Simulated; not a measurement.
A family of molecules: the atomisation energy (no zero-point term)

One atom is swapped for its congeners: C3H3F3 (3,3,3-trifluoropropene) `C=CC(F)(F)F`; C2H3F3Si `C=C[Si](F)(F)F`; C2H3F3Ge `C=[CH][Ge]([F])([F])[F]`; C2H3F3Sn `C=[CH][Sn]([F])([F])[F]`. All are singlets with charge 0.

Shapes, held fixed at every level: PBE0-D4/def2-TZVP. Programs: an electronic-structure code. Values in eV.

| level | C3H3F3 | C2H3F3Si | C2H3F3Ge | C2H3F3Sn |
| --- | --- | --- | --- | --- |
| B3LYP-D4/def2-TZVPP | 39.05 | 41.38 | 37.50 | 35.64 |
| BHLYP-D4/def2-TZVPP | 37.34 | 40.08 | 36.07 | 34.08 |
| PBE0-D4/def2-TZVPP | 39.52 | 41.41 | 37.66 | 35.70 |
| wB97M-V/def2-TZVPP | 39.35 | 41.68 | 37.73 | 35.85 |
| B2PLYP/def2-TZVPP | 38.80 | 41.25 | 37.46 | 35.48 |
| CCSD(T)/def2-TZVPP | 38.15 | 40.64 | 37.07 | 34.98 |

At CCSD(T)/def2-TZVPP the atomisation energy isn't monotonic: it is largest for Si and smallest for Sn (40.64 and 34.98 eV). Every level shows the same order. For atoms past krypton def2 sets carry core potentials with scalar relativity. Relativity is left out for Ge unless named. Correlated rows may include outer-core shells of Ge, Sn, which these sets cover unevenly. Spin-orbit coupling, which grows down the group, is left out (summed over each molecule's free atoms 0.06, 0.08, 0.18, 0.36 eV).

Time and hardware: 24 timed runs behind this (inputs of 9 atoms) took 2.1 s to 6.7 min of wall time each (median 4.1 s), on 4 threads of various Arm Neoverse and Intel Xeon processors (where recorded). Some hosts were shared with other jobs. The program was a development build.
